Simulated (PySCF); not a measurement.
Compounds:

A. SMILES Cn1ccc2ccccc21
B. SMILES C=C(C)[SiH2][Si@H]([SiH3])Cl
C. SMILES CN(C)[Si@H](O[SiH3])C(F)(F)F

Spectrum 1. ¹H NMR (500 MHz, computed): δ 5.26 (s, 3H), 4.91 (m, 1H), 2.67 (s, 6H). ¹³C{¹H} NMR (computed): δ 136.6 (C), 37.8 (CH3).

Spectrum 2. ¹H NMR (500 MHz, computed): δ 5.95 (br s, 1H), 5.89 (m, 1H), 5.02 (br s, 1H), 4.48 (m, 1H), 4.38 (m, 1H), 3.71 (d, 3H), 2.09 (s, 3H). ¹³C{¹H} NMR (computed): δ 151.6 (C), 137.0 (CH2), 29.6 (CH3).

Spectrum 3. ¹H NMR (500 MHz, computed): δ 7.99 (d, 1H), 7.53 (m, 1H), 7.46 (m, 1H), 7.46 (m, 1H), 6.92 (m, 1H), 6.71 (m, 1H), 3.90 (s, 3H). ¹³C{¹H} NMR (computed): δ 140.2 (C), 134.7 (C), 132.5 (CH), 126.3 (CH), 126.2 (CH), 124.8 (CH), 112.5 (CH), 106.5 (CH), 34.5 (CH3).

[PySCF 2.14: geometry from GFN2-xTB; shieldings: GIAO PBE0/pcSseg-1; gas phase; no relativistic terms; a single conformation; one averaged value for each set of equivalent atoms]

Referencing at the same level of theory: ¹H and ¹³C against TMS. Splittings of carbon signals by F and P are missing where no couplings were computed. Where no couplings were computed, multiplicities follow the n + 1 count of equivalent neighbours, and m marks all less simple cases (inequivalent or close neighbours, rings, F or P nearby). Shifts are as computed. Against solution values, carbons near 30 ppm lie about +3 ppm off and those near 130 ppm about +5 ppm. Of 1211 compounds with measured shifts, 218 miss one by over three times the rms of a fit or turn the order of signals round; such compounds aren't used in these exercises.

Match each spectrum to its structure.

## Answers

1–C, 2–B, 3–A.

- Spectrum 1 (C): 2 ¹³C signals; δC 136.6 is a CF3 carbon; δC 37.8 is a methyl carbon bonded to N.
- Spectrum 2 (B): 3 ¹³C signals; δC 151.6 is a fully substituted alkene carbon; δC 137.0 is a terminal =CH2 carbon.
- Spectrum 3 (A): 9 ¹³C signals; δC 126.3 is an aromatic CH; δC 126.2 is an aromatic CH.

Run times: 3 timed runs behind this (PBE0/pcSseg-1 NMR shielding; inputs of 18 to 20 atoms) needed 34 s to 1.8 min of wall time each, on one thread of Arm Neoverse N1 or Arm Neoverse V1 (where recorded). Some hosts were shared with other jobs.
